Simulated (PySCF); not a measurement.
**No⁸⁴⁺: ionisation energy**

No⁸⁴⁺ [Ar] (1S) → No⁸⁵⁺ [Ne] 3s2 3p5 (2P), as a difference of total energies. Computed with PySCF 2.14 in an even-tempered Gaussian basis (16 s from 32 bohr⁻², ratio 2.5; 13 p from 42 bohr⁻², ratio 2.5; 4 d from 160 bohr⁻², ratio 2.7; 4 f from 250 bohr⁻², ratio 2.7), with scalar relativity by spin-free X2C-1e. Correlated levels: outer shells: 1s2 frozen; virtual orbitals above 40 to 60 times the deepest correlated orbital energy dropped. The calculations carry no spin-orbit coupling.

```json
{"method": "UHF", "ionisation energy (eV)": "12919.7"}
{"method": "LDA", "ionisation energy (eV)": "12918.2"}
{"method": "PBE", "ionisation energy (eV)": "12920.2"}
{"method": "PBE0", "ionisation energy (eV)": "12920.6"}
{"method": "r2SCAN", "ionisation energy (eV)": "12922.8"}
{"method": "revPBE", "ionisation energy (eV)": "12920.2"}
{"method": "B2PLYP", "ionisation energy (eV)": "12920.9"}
{"method": "MP2 (outer shells)", "ionisation energy (eV)": "12921.2"}
{"method": "SCS-MP2 (outer shells)", "ionisation energy (eV)": "12921.0"}
```

A first-order spin-orbit estimate (lowest level to lowest level, LS coupling) adds -496.2 eV.

Breit and QED terms and the two-electron picture change are absent.

For comparison: 12420 ± 200 eV (theoretical estimate listed by NIST; NIST Atomic Spectra Database, ionization energies).
